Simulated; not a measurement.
The numbers below are computed, except where a source is named.
Species: Ac4+. Configuration: [Hg] 6p5. Level of theory: Dirac Kohn-Sham, LDA (Slater exchange, Perdew-Wang correlation), spin-unpolarised, spherical densities, point nucleus; open shells fill j = l - 1/2 first (a radial shooting solver on a logarithmic mesh with Libxc functionals).

Unscreened Slater integrals over Kohn-Sham orbitals (cm^-1). Large and small components are both included. Empty in this configuration: 5f5/2.

F0(6p3/2,6p3/2): 102350
F2(6p3/2,6p3/2): 56460
F0(6p3/2,6p1/2): 107310
G2(6p3/2,6p1/2): 56484
F0(6p3/2,6s1/2): 111600
G1(6p3/2,6s1/2): 67667
F0(6p3/2,5d5/2): 124070
F2(6p3/2,5d5/2): 42076
G1(6p3/2,5d5/2): 12833
G3(6p3/2,5d5/2): 12276
F0(6p3/2,5f5/2): 110930
F2(6p3/2,5f5/2): 52929
G2(6p3/2,5f5/2): 39123
G4(6p3/2,5f5/2): 28512
F0(6p1/2,6p1/2): 113510
F0(6p1/2,6s1/2): 118990
G1(6p1/2,6s1/2): 81818
F0(6p1/2,5d5/2): 135430
G3(6p1/2,5d5/2): 18160
F0(6p1/2,5f5/2): 118570
G2(6p1/2,5f5/2): 47480
F0(6s1/2,6s1/2): 125660
F0(6s1/2,5d5/2): 146880
G2(6s1/2,5d5/2): 28065
F0(6s1/2,5f5/2): 125720
G3(6s1/2,5f5/2): 44338
F0(5d5/2,5d5/2): 203050
F2(5d5/2,5d5/2): 107600
F4(5d5/2,5d5/2): 73061
F0(5d5/2,5f5/2): 152530
F2(5d5/2,5f5/2): 69092
F4(5d5/2,5f5/2): 43368
G1(5d5/2,5f5/2): 79119
G3(5d5/2,5f5/2): 48471
G5(5d5/2,5f5/2): 34395
F0(5f5/2,5f5/2): 127180
F2(5f5/2,5f5/2): 63291
F4(5f5/2,5f5/2): 40988

The run behind this took 0.17 s (wall time) on one thread (processor not recorded).
